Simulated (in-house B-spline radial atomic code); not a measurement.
A run on In- that did not converge. Method: scalar-relativistic (X2C) BHandHLYP, spin-polarised, spherical fractional occupations, Fermi nucleus of rms radius 4.6156 fm; computed with a B-spline radial code for spherical atoms.

Command:
```bash
python run_scf.py task.json out
```
Settings (nuclear radius in fm, mass in u):
```
Z                49
configuration    [Kr] 4d10 5s2 5p2
hamiltonian      x2c
method           bhandhlyp
spin_polarised   True
nucleus          fermi
rms_radius       4.6156
atomic_mass      114.90388
speed_of_light   137.035999084
```

First and last ten iterations of the last attempt (damped for 15 steps, keeping 80 % of the old Fock matrix, then DIIS):
```
 iter        energy (Eh)    residual
    1       -5879.659791    4.72e-01
    2       -5879.877748    1.59e-01
    3       -5880.544910    9.80e-02
    4       -5880.668605    6.19e-02
    5       -5880.889774    4.13e-02
    6       -5880.943084    2.64e-02
    7       -5880.964907    1.71e-02
    8       -5880.791180    1.72e-02
    9       -5880.961282    9.92e-03
   10       -5880.968229    6.35e-03
  111       -5880.979894    2.32e-05
  112       -5880.979894    2.63e-05
  113       -5880.979894    2.57e-05
  114       -5880.979894    1.95e-05
  115       -5880.979894    1.59e-05
  116       -5880.979894    1.48e-05
  117       -5880.979894    1.53e-05
  118       -5880.979895    1.38e-05
  119       -5880.979894    2.58e-05
  120       -5880.979894    2.67e-05
 not converged after 120 iterations
```

The smallest residual met was 4.8e-06; the threshold is about 5e-07. Over the last five steps the energy moves by less than 2e-06 hartree, but the orbitals didn't meet the threshold.Radii and densities under X2C are those of the two-component orbitals, without the picture-change correction, which makes inner s shells of heavy atoms about 5 % too small.

The run behind this lasted 7.2 s of wall time on one thread (processor not recorded).
